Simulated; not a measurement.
Gas-phase electronic energies from the program, PBE0-D4/def2-TZVP geometries. CBS: MP2 limit from def2 TZ/QZ plus the TZ coupled-cluster correction, frozen cores. This one scheme is used for every species. Functionals use def2-TZVPP. B3LYP here is the variant with VWN-RPA as its local correlation; programs differ in this. Each species was taken in one conformer, which may not be the lowest.

`SCBCl` + `BN` → `BNCS` + `BCl`  (substitution at a C–B bond)

CCSD(T)/CBS gives +17.2 kcal/mol.

(1) Another level gave +16.7 kcal/mol. Which?
A. B3LYP/def2-TZVPP
B. B97M-V/def2-TZVPP
C. PBE-QIDH/def2-TZVPP
D. RPA@PBE/def2-TZVPP

Largest T1 diagnostic among the species: 0.013.

Results:

(1) A. B3LYP 16.7, PBE-QIDH 17.8, B97M-V 18.8, RPA@PBE/def2-TZVPP 15.2 kcal/mol.

From BLYP to BHLYP (50 % exact exchange), in def2-TZVPP and without D4, ΔE moves by +0.9 kcal/mol. Leaving LDA and LC-ωPBE aside and taking each functional with its dispersion term where it has one, the values, not all of them listed here, spread over 3.0 kcal/mol, from BLYP-D4 to B97M-V. At CCSD(T), def2-SVP lies −2.7 kcal/mol from the extrapolated value and def2-TZVPP −0.5 kcal/mol.

CCSD(T)/CBS has its own doubt, a few kJ/mol and more with outer-core shells, so smaller differences from it don't rank the levels.

Wall-clock times of runs on species here (4 to 10 atoms): BLYP-D4/def2-TZVPP single point (4 runs), 0.5 to 3.4 s each; PBE0-D4/def2-TZVP vibrational analysis (4 runs), 3.1 s to 2.9 min each. They ran on 2 threads of Intel Xeon Platinum 8259CL or Intel Xeon Platinum 8375C (where recorded). Some hosts were shared with other jobs. The program was a development build.
